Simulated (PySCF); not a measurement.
Isomers of C9H12.

All values: PBE0/pcSseg-1 (PySCF) at PBE0-D3(BJ)/def2-SVP geometries, gas phase, one conformer each. Dipoles and anisotropies that the point group forbids are given as zero.

Question: Rank by HOMO–LUMO gap, highest first.
A. `[CH2:1]=[CH:2]/[C:3]([C:4]#[C:5][CH3:6])=[CH:7]\[CH2:8][CH3:9]` with C1–C2–C3–C4 0°, C3–C7–C8–C9 108°
B. `[CH2:1]=[CH:2][C:3]([CH:4]=[CH2:5])([CH:6]=[CH2:7])[CH:8]=[CH2:9]` with C1–C2–C3–C4 16°, C2–C3–C4–C5 -133°, C2–C3–C6–C7 -15°, C2–C3–C8–C9 -106° (tetravinylmethane)
C. `[CH3:1][CH2:2][c:3]1[cH:4][cH:5][c:6]([CH3:7])[cH:8][cH:9]1` with C1–C2–C3–C4 84° (p-ethyltoluene)
D. `[CH3:1][CH2:2][CH2:3][c:4]1[cH:5][cH:6][cH:7][cH:8][cH:9]1` with C1–C2–C3–C4 -63°, C2–C3–C4–C5 100°

Answer: B (7.05 eV), D (6.80 eV), C (6.57 eV), A (5.27 eV).

Question: Rank by the lowest IAO charge on any atom, lowest value first.
A. `[CH3:1][CH:2]([CH3:3])[c:4]1[cH:5][cH:6][cH:7][cH:8][cH:9]1` with C1–C2–C4–C5 -63°
B. `[CH2:1]=[CH:2]/[C:3]([C:4]#[C:5][CH3:6])=[CH:7]\[CH2:8][CH3:9]` with C1–C2–C3–C4 0°, C3–C7–C8–C9 108°
C. `[CH2:1]=[CH:2][CH2:3][C:4]1=[CH:5][CH2:6][CH:7]=[CH:8][CH2:9]1` with C1–C2–C3–C4 118°, C2–C3–C4–C5 112°

Answer: B (-0.426 e), A (-0.404 e), C (-0.321 e).

Question: Rank by HOMO energy, lowest first.
A. `[CH2:1]=[CH:2]/[C:3]([C:4]#[C:5][CH3:6])=[CH:7]\[CH2:8][CH3:9]` with C1–C2–C3–C4 0°, C3–C7–C8–C9 108°
B. `[CH2:1]=[CH:2][C:3]([CH:4]=[CH2:5])([CH:6]=[CH2:7])[CH:8]=[CH2:9]` with C1–C2–C3–C4 16°, C2–C3–C4–C5 -133°, C2–C3–C6–C7 -15°, C2–C3–C8–C9 -106°
C. `[CH3:1][CH2:2][c:3]1[cH:4][cH:5][c:6]([CH3:7])[cH:8][cH:9]1` with C1–C2–C3–C4 84°
D. `[CH2:1]=[CH:2][CH2:3][C:4]1=[CH:5][CH2:6][CH:7]=[CH:8][CH2:9]1` with C1–C2–C3–C4 118°, C2–C3–C4–C5 112°
E. `[CH3:1][CH:2]([CH3:3])[c:4]1[cH:5][cH:6][cH:7][cH:8][cH:9]1` with C1–C2–C4–C5 -63°

Answer: B (-7.33 eV), E (-7.00 eV), C (-6.69 eV), D (-6.56 eV), A (-6.22 eV).

All values together:

```json
{"SMILES": "C=CC(C=C)(C=C)C=C", "μ (D)": "0.00", "HOMO (eV)": "-7.33", "LUMO (eV)": "-0.28", "lowest IAO charge (e)": "-0.318 (C)", "highest IAO charge (e)": "+0.151 (H)", "lowest Hirshfeld charge (e)": "-0.102 (C)", "highest Hirshfeld charge (e)": "+0.048 (H)"}
{"SMILES": "CCc1ccc(C)cc1", "μ (D)": "0.07", "HOMO (eV)": "-6.69", "LUMO (eV)": "-0.12", "lowest IAO charge (e)": "-0.417 (C)", "highest IAO charge (e)": "+0.151 (H)", "lowest Hirshfeld charge (e)": "-0.114 (C)", "highest Hirshfeld charge (e)": "+0.046 (H)"}
{"SMILES": "C=C/C(C#CC)=C\\CC", "μ (D)": "0.46", "HOMO (eV)": "-6.22", "LUMO (eV)": "-0.96", "lowest IAO charge (e)": "-0.426 (C)", "highest IAO charge (e)": "+0.168 (H)", "lowest Hirshfeld charge (e)": "-0.111 (C)", "highest Hirshfeld charge (e)": "+0.059 (H)"}
{"SMILES": "CCc1ccccc1C", "μ (D)": "0.66", "HOMO (eV)": "-6.80", "LUMO (eV)": "-0.09", "lowest IAO charge (e)": "-0.415 (C)", "highest IAO charge (e)": "+0.148 (H)", "lowest Hirshfeld charge (e)": "-0.114 (C)", "highest Hirshfeld charge (e)": "+0.048 (H)"}
{"SMILES": "CC(C)c1ccccc1", "μ (D)": "0.38", "HOMO (eV)": "-7.00", "LUMO (eV)": "-0.16", "lowest IAO charge (e)": "-0.404 (C)", "highest IAO charge (e)": "+0.149 (H)", "lowest Hirshfeld charge (e)": "-0.116 (C)", "highest Hirshfeld charge (e)": "+0.049 (H)"}
{"SMILES": "C=CCC1=CCC=CC1", "μ (D)": "0.15", "HOMO (eV)": "-6.56", "LUMO (eV)": "0.00", "lowest IAO charge (e)": "-0.321 (C)", "highest IAO charge (e)": "+0.149 (H)", "lowest Hirshfeld charge (e)": "-0.105 (C)", "highest Hirshfeld charge (e)": "+0.045 (H)"}
{"SMILES": "Cc1cccc(C)c1C", "μ (D)": "0.80", "HOMO (eV)": "-6.69", "LUMO (eV)": "0.01", "lowest IAO charge (e)": "-0.419 (C)", "highest IAO charge (e)": "+0.147 (H)", "lowest Hirshfeld charge (e)": "-0.115 (C)", "highest Hirshfeld charge (e)": "+0.048 (H)"}
{"SMILES": "CCCc1ccccc1", "μ (D)": "0.40", "HOMO (eV)": "-6.99", "LUMO (eV)": "-0.19", "lowest IAO charge (e)": "-0.411 (C)", "highest IAO charge (e)": "+0.149 (H)", "lowest Hirshfeld charge (e)": "-0.118 (C)", "highest Hirshfeld charge (e)": "+0.049 (H)"}
```

Conformers: `[CH2:1]=[CH:2][C:3]([CH:4]=[CH2:5])([CH:6]=[CH2:7])[CH:8]=[CH2:9]` with C1–C2–C3–C4 16°, C2–C3–C4–C5 -133°, C2–C3–C6–C7 -15°, C2–C3–C8–C9 -106°; `[CH3:1][CH2:2][c:3]1[cH:4][cH:5][c:6]([CH3:7])[cH:8][cH:9]1` with C1–C2–C3–C4 84°; `[CH2:1]=[CH:2]/[C:3]([C:4]#[C:5][CH3:6])=[CH:7]\[CH2:8][CH3:9]` with C1–C2–C3–C4 0°, C3–C7–C8–C9 108°; `[CH3:1][CH2:2][c:3]1[cH:4][cH:5][cH:6][cH:7][c:8]1[CH3:9]` with C1–C2–C3–C4 -90°; `[CH3:1][CH:2]([CH3:3])[c:4]1[cH:5][cH:6][cH:7][cH:8][cH:9]1` with C1–C2–C4–C5 -63°; `[CH2:1]=[CH:2][CH2:3][C:4]1=[CH:5][CH2:6][CH:7]=[CH:8][CH2:9]1` with C1–C2–C3–C4 118°, C2–C3–C4–C5 112°; `[CH3:1][CH2:2][CH2:3][c:4]1[cH:5][cH:6][cH:7][cH:8][cH:9]1` with C1–C2–C3–C4 -63°, C2–C3–C4–C5 100°.

Cost: 8 timed runs behind this (PBE0/pcSseg-1 NMR shielding; inputs of 21 atoms) took 33 to 64 s of wall time each (median 37 s), on one thread (processor not recorded).
